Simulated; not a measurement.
Reactions of `BB[SiH2]F`.

Program: an electronic-structure code. Geometries: PBE0-D4/def2-TZVP. ΔE: electronic, gas phase. CCSD(T)/CBS is the MP2 limit (def2-TZVPP, def2-QZVPP) plus CCSD(T) − MP2 in def2-TZVPP, frozen cores. This one scheme is used for every species, atoms too. DFT in def2-TZVPP. Open shells (•) are unrestricted, without spin–orbit coupling. Spin–orbit coupling would lower the free atoms: a little for B, F, Si. One conformer a species, not always the lowest. Close contacts that the SMILES don't draw, and that count in the energies: B···O 1.95 Å in `O=CB[SiH2]F`.

| reaction | PBE-D4 (kJ/mol) | MP2/CBS(def2) (kJ/mol) |
| --- | --- | --- |
| `BB[SiH2]F` + `O=CS[SiH3]` → `BSC=O` + `F[SiH2]B[SiH3]` | -6 | -5 |
| `BB[SiH2]F` + `O[Si](O)(O)O` → `O[Si](O)(O)O[SiH2]F` + `BB` | -105 | -140 |
| `BB[SiH2]F` + `C=O` → `O=CB[SiH2]F` + BH₃ | 18 | 8 |
| `BB[SiH2]F` + `CB(N)[SiH3]` → `B[SiH2]F` + `BCB(N)[SiH3]` | 15 | -7 |
| `BB[SiH2]F` + `C[SiH](O)F` → `BBO[SiH](C)F` + `F[SiH3]` | -99 | -128 |
| `BB[SiH2]F` → `BB` + `F[SiH]` | 208 | 210 |
| `BB[SiH2]F` + `BO` → `BO[SiH2]F` + `BB` | -78 | -116 |
| `BB[SiH2]F` + `CN[SiH2]F` → `CN([SiH2]F)[SiH2]F` + `BB` | -56 | -88 |
| `BB[SiH2]F` + CH₄ → `BB[SiH2]C` + H–F | 127 | 134 |
| `BB[SiH2]F` → 2 B• + F• + 5 H• + Si• | 3031 | 3032 |

(1) Give the CCSD(T)/CBS values in the same order. (An estimate is asked.)

Largest T1 diagnostic: 0.019, for `O=CB[SiH2]F`.

Answers

(1) Computed: -9, -134, 15, -1, -123, 198, -108, -79, 135, 2997 kJ/mol.

Wall-clock times of runs on species here (2 to 14 atoms): PBE-D4/def2-TZVPP single point (24 runs), 0.2 to 14 s each on 2 to 4 threads, plus one NVIDIA H100 GPU for 2 of the runs; PBE0-D4/def2-TZVP vibrational analysis (22 runs), 1.2 s to 4.1 min each on 2 to 4 threads. They ran on various AMD EPYC, Arm Neoverse and Intel Xeon processors (where recorded). Some hosts and some GPUs were shared with other jobs. The program was a development build.
